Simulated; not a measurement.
CH5GaO2 can be A, `O[CH](O)[GaH2]`, or B, `C[O][GaH][OH]`.

Calculated with an electronic-structure code (gas phase, PBE0-D4/def2-TZVP geometries, no zero-point term in ΔE). CCSD(T)/CBS adds triple-zeta CCSD(T) − MP2 to the extrapolated MP2 energy (def2 sets, frozen cores). Functionals use def2-TZVPP. B3LYP here is the variant with VWN-RPA as its local correlation; programs differ in this. For Ga outer-core shells are correlated without core-valence functions, which leaves a few kJ/mol of doubt a bond. Scalar relativity is left out up to krypton. Each species was taken in one conformer, which may not be the lowest.

A:

```xyz
9

O    -1.534   -0.505   -0.184
C    -0.177   -0.299   -0.491
O     0.632   -1.369   -0.051
Ga    0.647    1.290    0.421
H    -1.633   -0.495    0.773
H    -0.159   -0.226   -1.584
H     0.360   -2.173   -0.509
H     1.692    2.230   -0.276
H     0.172    1.547    1.901
```

B:

```xyz
9

C    -1.084    0.223   -1.044
O    -0.714    0.841    0.166
Ga    0.650    0.293    1.151
O     1.491   -1.114    0.440
H    -2.113   -0.147   -0.970
H    -0.436   -0.619   -1.312
H    -1.047    0.956   -1.858
H     1.018    1.001    2.475
H     2.236   -1.433    0.952
```

Question: Which isomer does CCSD(T)/CBS put lower? Give the gap. (Best estimate.)

Answer: Computed: B, by 51.3 kcal/mol.

Question: Give E(B) − E(A) in kcal/mol with ωB97M-V, LDA (SPW92), B3LYP, B3LYP-D4, BLYP-D4, B2PLYP, PBE0-D4. (Estimate.)

Answer: the program gave: ωB97M-V -48.3, LDA (SPW92) -44.3, B3LYP -49.9, B3LYP-D4 -49.7, BLYP-D4 -49.1, B2PLYP -52.3, PBE0-D4 -47.1. None reverses the order clearly.

Question: Does the order hold for the free energy at 298.15 K (harmonic terms from PBE0-D4)? (Estimate.)

Answer: Computed: Yes: G(B) − G(A) = -49.7 kcal/mol, for one conformer each.

Largest T1 diagnostic: 0.015.

From PBE to PBE0 (25 % exact exchange), in def2-TZVPP and without D4, E(B) − E(A) moves by −0.8 kcal/mol. Leaving LDA and LC-ωPBE aside and taking each functional with its dispersion term where it has one, the values, not all of them listed here, spread over 6.3 kcal/mol, from B2PLYP to revPBE-D4. LDA lies +2.0 kcal/mol from PBE without D4.

Wall-clock times of runs on species here (9 atoms): revPBE-D4/def2-TZVPP single point (2 runs), 1.5 to 1.9 s each on 2 to 4 threads; LC-wPBE/def2-TZVPP single point (2 runs), 1.9 to 2.7 s each on 2 to 4 threads; wB97M-V/def2-TZVPP single point (2 runs), 8.5 to 11 s each on 2 to 4 threads; PBE0-D4/def2-TZVP vibrational analysis (2 runs), 85 s to 2.4 min each on 2 to 4 threads, plus one NVIDIA H100 GPU for one of the runs. They ran on AMD EPYC 7R13 or Arm Neoverse V2. The hosts and some GPUs were shared with other jobs. The program was a development build.
